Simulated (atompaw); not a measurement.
PBEsol PAW (atompaw) dataset for tantalum, scalar-relativistic all-electron reference.

* Element: Ta (Z = 73)
* Generator: atompaw 4.2.0.5
* Type: PAW
* Functional: PBEsol
* Relativity: scalar-relativistic
* Frozen core: [Kr] 4d10 4f14
* Valence charge: 13
* Reference configuration: 5s2 5p6 5d3.5 6s1.5 6p0
* Partial waves: 5s (bound): rc 1.95 bohr; 6s (bound): rc 2.40 bohr; 5p (bound): rc 1.80 bohr; 6p (bound, empty): rc 2.40 bohr; 5d (bound): rc 2.40 bohr; 5d channel at 0.2 Ry: rc 1.85 bohr
* Local potential: troulliermartins scheme with l = 3 at -0.5 Ry, radius 1.65 bohr
* Core correction: smooth core density matched at 1.25 bohr
* Augmentation charge: sinc compensation charge, radius 2.15 bohr; PAW radius 2.40 bohr; waves and projectors: custom rrkj gramschmidtortho

All-electron outer shells of the reference configuration (PBEsol, scalar-relativistic, ld1.x):

```csv
shell,level (eV),outermost node (bohr),outermost maximum (bohr)
4d,-221.13,0.22,0.46
5s,-72.13,0.54,0.98
5p,-38.58,0.58,1.13
4f,-23.82,–,0.44
6s,-5.21,1.32,2.78
5d,-3.11,0.65,1.60
6p,-1.26,1.60,3.94
```

(1) Is a potential produced?

Answers

(1) No. atompaw 4.2.0.5 stopped with "atompaw: The overlap operator has at least one negative eigenvalue!": the overlap operator built from these waves and projectors is not positive definite.

The atompaw run behind this lasted 79 s of wall time on one thread (processor not recorded).
